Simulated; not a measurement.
Results at the PBE0-D4/def2-TZVP geometry: HOMO–LUMO gap (B3LYP/def2-TZVPP) 6.59 eV; size of the dipole moment (PBE/def2-TZVPP) 0.55 D; ideal-gas entropy at 298 K and 1 bar (rigid rotor, harmonic PBE0-D4/def2-TZVP) 318 J/(mol·K).

Question: Which molecule gave them?
A. `[BH2][SnH2][OH]`
B. `[NH2][Al]1[BH][CH2]1`
C. `O=CB[SiH3]`
D. `C1=[CH][GeH2][SiH2]1`

Answer: D. The others give `O=CB[SiH3]`: 5.60, 1.81, 329; `[BH2][SnH2][OH]`: 4.51, 2.16, 333; `[NH2][Al]1[BH][CH2]1`: 5.08, 3.31, 319.

B3LYP here is the variant with VWN-RPA as its local correlation; programs differ in this.

Wall times of runs on species here: PBE0-D4/def2-TZVP vibrational analysis (4 runs), 72 s to 2.1 min each. They ran on 2 to 4 threads of various Arm Neoverse and Intel Xeon processors. Shared hosts; development build.
